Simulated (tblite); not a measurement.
C22H12N2 (conjugated oligomer), SMILES N#Cc1cc(-c2cc(C#N)c3cccccc2-3)c2cccccc1-2 at step 0 of a GFN2-xTB optimisation (tblite, gas phase), coordinates in Å:

```
  1 N     3.8590    3.6231    2.4890
  2 C     3.2057    2.7893    2.0065
  3 C     2.4289    1.7639    1.4321
  4 C     1.1394    1.5125    1.7080
  5 C     0.6703    0.3808    0.9122
  6 C    -0.6720   -0.1685    0.9706
  7 C    -1.1352   -1.0816    2.0098
  8 C    -2.4160   -1.3955    1.8001
  9 C    -3.2004   -2.2629    2.5974
 10 N    -3.8497   -2.9705    3.2550
 11 C    -2.8408   -0.6895    0.5957
 12 C    -4.0673   -0.7572    0.0558
 13 C    -4.5632   -0.0942   -1.1249
 14 C    -3.9299    0.7459   -1.9640
 15 C    -2.5805    1.2464   -1.9155
 16 C    -1.6096    0.9674   -1.0282
 17 C    -1.6885    0.0896    0.1117
 18 C     1.6885   -0.0655    0.1229
 19 C     1.6053   -1.1751   -0.7908
 20 C     2.5773   -1.6425   -1.5894
 21 C     3.9258   -1.1682   -1.7498
 22 C     4.5566   -0.1633   -1.1329
 23 C     4.0685    0.7506   -0.1188
 24 C     2.8362    0.7992    0.4190
 25 H     0.5188    2.0392    2.4234
 26 H    -0.5178   -1.4394    2.8233
 27 H    -4.8194   -1.3771    0.5339
 28 H    -5.5998   -0.3317   -1.3595
 29 H    -4.5081    1.1295   -2.8064
 30 H    -2.3336    1.9333   -2.7194
 31 H    -0.6476    1.4611   -1.1996
 32 H     0.6473   -1.6933   -0.8392
 33 H     2.3283   -2.4991   -2.2236
 34 H     4.5049   -1.7365   -2.4840
 35 H     5.5975    0.0159   -1.4169
 36 H     4.8219    1.4642    0.1955
```

(1) What are the forces on the atoms (eV/Å)?

## Answers

(1) 
```
  1 N    -1.08   -1.33   -0.80
  2 C     1.01    0.86    0.46
  3 C     1.34    0.04   -0.63
  4 C    -2.26   -1.16    0.05
  5 C    -0.20    1.10    1.14
  6 C     0.54   -0.74    1.62
  7 C     2.46    1.07   -0.17
  8 C    -2.00   -0.37   -0.59
  9 C    -0.86   -0.67    0.56
 10 N     1.08    1.16   -1.09
 11 C     0.06   -0.15    0.30
 12 C    -1.29    0.31   -1.04
 13 C    -0.23   -0.86    0.96
 14 C     0.91    0.82   -0.54
 15 C    -1.20   -0.07   -0.60
 16 C     0.46   -0.64    1.04
 17 C    -0.55    0.47   -1.00
 18 C     0.22   -0.57   -0.61
 19 C    -0.42    0.95    0.98
 20 C     1.14   -0.38   -0.84
 21 C    -1.00   -1.24   -0.60
 22 C     0.54    1.51    1.10
 23 C     1.11   -0.73   -1.17
 24 C     0.39    0.33    0.19
 25 H     0.09   -0.13   -0.18
 26 H    -0.02    0.11   -0.17
 27 H     0.16   -0.04    0.13
 28 H     0.18    0.05    0.06
 29 H     0.11   -0.11    0.20
 30 H    -0.03   -0.06    0.08
 31 H    -0.22   -0.28    0.29
 32 H     0.11    0.28    0.19
 33 H     0.09    0.27    0.21
 34 H    -0.17    0.18    0.21
 35 H    -0.31   -0.05    0.10
 36 H    -0.17    0.08    0.17
```

The GFN2-xTB geometry optimisation behind this (36 atoms in its input) took 0.93 s of wall time on one thread of Arm Neoverse V1, with a peak memory of 0.19 GiB. The host was shared, so the time is rough.
